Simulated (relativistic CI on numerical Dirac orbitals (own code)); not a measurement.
## Electric-dipole transitions in Fr50+

Calculated at this level of theory: Dirac-Coulomb-Breit CI, orbitals from a KLI potential per configuration, model QED (radiative potential, 1s self-energy scaled to tabulated hydrogen-like ionisation energies), unscaled Slater integrals (own radial code, finite nucleus).

Configuration list (outside the closed core [Ar] 3d10): 4s2 4p6 4d, 4s2 4p6 4f, 4s2 4p5 4d2, 4s2 4p5 4d 4f, 4s 4p6 4d2, 4s 4p6 4d 4f, 4s2 4p6 5s, 4s2 4p6 5p, 4p6 4d3, 4p5 4d4, 4p5 4d3 4f, 4s 4p6 4f2, 4s 4p5 4f3, 4p6 4f3. Double excitations out of closed p, d and f shells are left out; levels of such configurations are missing from the list, as are those of other unlisted configurations, and high levels can miss mixing partners.

| λ vac (Å) | Lower | Upper | A (s⁻¹) | E lower (eV) | E upper (eV) |
| --- | --- | --- | --- | --- | --- |
| 27.075 | 4s2 4p6 4d 2D_3/2 [1] | 4s2 4p5 4d2 2D°_3/2 [36] | 9.08e+12 | 0.000 | 457.932 |
| 27.335 | 4s2 4p6 4d 2D_5/2 [2] | 4s2 4p5 4d2 2P°_3/2 [53] | 5.86e+12 | 45.460 | 499.027 |
| 27.477 | 4s2 4p6 4d 2D_5/2 [2] | 4s2 4p5 4d2 2F°_7/2 [50] | 5.71e+12 | 45.460 | 496.687 |
| 27.506 | 4s2 4p6 4d 2D_3/2 [1] | 4s2 4p5 4d2 2P°_1/2 [35] | 4.41e+12 | 0.000 | 450.760 |
| 27.571 | 4s2 4p6 4d 2D_5/2 [2] | 4s2 4p5 4d2 2D°_5/2 [48] | 6.45e+12 | 45.460 | 495.157 |
| 28.849 | 4s2 4p6 4f 2F°_5/2 [29] | 4s2 4p5 4d 4f 2G_7/2 [150] | 3.51e+12 | 310.331 | 740.105 |
| 29.014 | 4s2 4p6 4d 2D_3/2 [1] | 4s2 4p5 4d2 4G°_5/2 [34] | 1.84e+12 | 0.000 | 427.332 |
| 32.347 | 4s2 4p5 4d2 4D°_3/2 [3] | 4s 4p6 4d2 4F_3/2 [121] | 1.83e+12 | 200.780 | 584.073 |
| 32.444 | 4s2 4p5 4d2 4F°_5/2 [5] | 4s 4p6 4d2 4F_5/2 [122] | 1.41e+12 | 205.411 | 587.555 |
| 32.473 | 4s2 4p5 4d2 4D°_1/2 [4] | 4s 4p6 4d2 4F_3/2 [121] | 1.42e+12 | 202.271 | 584.073 |
| 32.591 | 4s2 4p5 4d2 2G°_7/2 [6] | 4s 4p6 4d2 4F_5/2 [122] | 2.54e+12 | 207.132 | 587.555 |
| 32.630 | 4s2 4p5 4d2 2H°_11/2 [13] | 4s 4p6 4d2 2G_9/2 [130] | 2.24e+12 | 252.008 | 631.974 |
| 32.653 | 4s2 4p5 4d2 4F°_7/2 [10] | 4s 4p6 4d2 4F_5/2 [128] | 1.96e+12 | 247.234 | 626.935 |
| 32.751 | 4s2 4p5 4d2 2P°_3/2 [7] | 4s 4p6 4d2 4P_1/2 [126] | 4.33e+12 | 217.807 | 596.377 |
| 32.792 | 4s2 4p5 4d2 4G°_9/2 [9] | 4s 4p6 4d2 4F_7/2 [127] | 2.30e+12 | 246.265 | 624.357 |
| 32.854 | 4s2 4p5 4d 4f 2I_11/2 [45] | 4s 4p6 4d 4f 4H°_9/2 [181] | 2.28e+12 | 490.632 | 868.005 |
| 32.876 | 4s2 4p5 4d2 4F°_7/2 [10] | 4s 4p6 4d2 4F_7/2 [127] | 9.51e+11 | 247.234 | 624.357 |
| 32.926 | 4s2 4p5 4d2 4G°_11/2 [23] | 4s 4p6 4d2 4F_9/2 [135] | 2.21e+12 | 291.589 | 668.143 |
| 33.546 | 4s2 4p5 4d2 2G°_9/2 [19] | 4s 4p6 4d2 2G_9/2 [130] | 1.30e+12 | 262.384 | 631.974 |
| 39.952 | 4s2 4p6 4d 2D_3/2 [1] | 4s2 4p6 4f 2F°_5/2 [29] | 2.76e+12 | 0.000 | 310.331 |
| 40.942 | 4s2 4p5 4d2 4F°_5/2 [5] | 4s2 4p5 4d 4f 2G_7/2 [59] | 9.58e+11 | 205.411 | 508.237 |
| 41.028 | 4s2 4p5 4d2 2G°_7/2 [6] | 4s2 4p5 4d 4f 4F_9/2 [60] | 5.03e+11 | 207.132 | 509.326 |
| 41.494 | 4s2 4p5 4d2 4D°_3/2 [3] | 4s2 4p5 4d 4f 4F_5/2 [54] | 9.08e+11 | 200.780 | 499.578 |
| 41.512 | 4s2 4p5 4d2 2G°_7/2 [6] | 4s2 4p5 4d 4f 4G_9/2 [57] | 8.68e+11 | 207.132 | 505.801 |
| 41.549 | 4s2 4p5 4d2 2H°_9/2 [41] | 4s2 4p5 4d 4f 2H_11/2 [165] | 1.24e+12 | 474.572 | 772.979 |
| 41.802 | 4s2 4p5 4d2 2P°_3/2 [7] | 4s2 4p5 4d 4f 2F_5/2 [67] | 7.54e+11 | 217.807 | 514.409 |
| 41.813 | 4s2 4p5 4d2 2G°_9/2 [19] | 4s2 4p5 4d 4f 4G_11/2 [104] | 1.06e+12 | 262.384 | 558.903 |
| 41.877 | 4s2 4p5 4d2 2H°_11/2 [13] | 4s2 4p5 4d 4f 4H_13/2 [93] | 1.19e+12 | 252.008 | 548.074 |
| 41.956 | 4s2 4p5 4d2 4D°_1/2 [4] | 4s2 4p5 4d 4f 4F_3/2 [51] | 7.57e+11 | 202.271 | 497.781 |
| 41.967 | 4s2 4p5 4d2 4G°_9/2 [9] | 4s2 4p5 4d 4f 2H_11/2 [85] | 7.73e+11 | 246.265 | 541.698 |
| 42.071 | 4s2 4p5 4d2 4F°_7/2 [10] | 4s2 4p5 4d 4f 4G_9/2 [86] | 5.15e+11 | 247.234 | 541.938 |
| 42.150 | 4s2 4p5 4d2 2G°_7/2 [14] | 4s2 4p5 4d 4f 2G_9/2 [92] | 5.59e+11 | 252.954 | 547.106 |
| 42.188 | 4s2 4p5 4d2 2F°_7/2 [16] | 4s2 4p5 4d 4f 2G_9/2 [96] | 6.98e+11 | 258.988 | 552.872 |
| 43.332 | 4s2 4p6 4d 2D_3/2 [1] | 4s2 4p5 4d2 2P°_1/2 [22] | 1.90e+12 | 0.000 | 286.127 |
| 43.517 | 4s2 4p6 4d 2D_5/2 [2] | 4s2 4p5 4d2 2D°_5/2 [33] | 2.12e+12 | 45.460 | 330.369 |
| 43.877 | 4s2 4p6 4d 2D_5/2 [2] | 4s2 4p5 4d2 2P°_3/2 [32] | 1.59e+12 | 45.460 | 328.034 |
| 44.335 | 4s2 4p6 4d 2D_5/2 [2] | 4s2 4p6 4f 2F°_7/2 [31] | 1.44e+12 | 45.460 | 325.116 |
| 44.685 | 4s2 4p6 4d 2D_3/2 [1] | 4s2 4p5 4d2 2D°_3/2 [21] | 1.40e+12 | 0.000 | 277.466 |
| 44.897 | 4s2 4p5 4d2 4F°_9/2 [26] | 4s2 4p5 4d 4f 2H_11/2 [114] | 1.08e+12 | 297.939 | 574.094 |
| 45.211 | 4s2 4p5 4d2 4G°_11/2 [23] | 4s2 4p5 4d 4f 2I_13/2 [109] | 1.15e+12 | 291.589 | 565.826 |
| 46.265 | 4s2 4p6 4d 2D_3/2 [1] | 4s2 4p5 4d2 2F°_5/2 [20] | 3.82e+11 | 0.000 | 267.985 |
| 46.548 | 4s2 4p6 4f 2F°_5/2 [29] | 4s2 4p5 4d 4f 2G_7/2 [117] | 1.90e+12 | 310.331 | 576.688 |
| 47.228 | 4s2 4p6 4f 2F°_7/2 [31] | 4s2 4p5 4d 4f 2G_9/2 [123] | 1.77e+12 | 325.116 | 587.636 |
| 47.379 | 4s2 4p5 4d2 4D°_5/2 [8] | 4s2 4p5 4d 4f 4D_7/2 [56] | 3.90e+11 | 242.443 | 504.130 |
| 47.436 | 4s2 4p5 4d2 4G°_9/2 [9] | 4s2 4p5 4d 4f 2H_11/2 [58] | 3.81e+11 | 246.265 | 507.635 |

Terms are leading LS components. Brackets give the number of a level in order of energy, since labels repeat. The list gives strong lines, with weight on those to low levels, without lines whose two gauges differ by over a factor of 2.5, among the lowest 200 of 2140 levels, so that lines to higher ones, which can be the strongest, are missing. Levels whose partners in the same complex of configurations lie outside the list can be far off, and so can their lines. Rates are taken at the computed energies, electric ones in the length gauge.

At this charge energies of transitions that change n are usually good to better than 1 %, and those within a shell (Δn = 0) to a few per cent.

LS names give the leading component of a level, which can be under half, so a name can repeat, a term be missing and a line seem to break the LS rules.

Time and hardware: the run behind this needed 1.1 s (wall time) on one thread of Intel Xeon 6975P-C (Granite Rapids). The host was shared, so the time is rough.
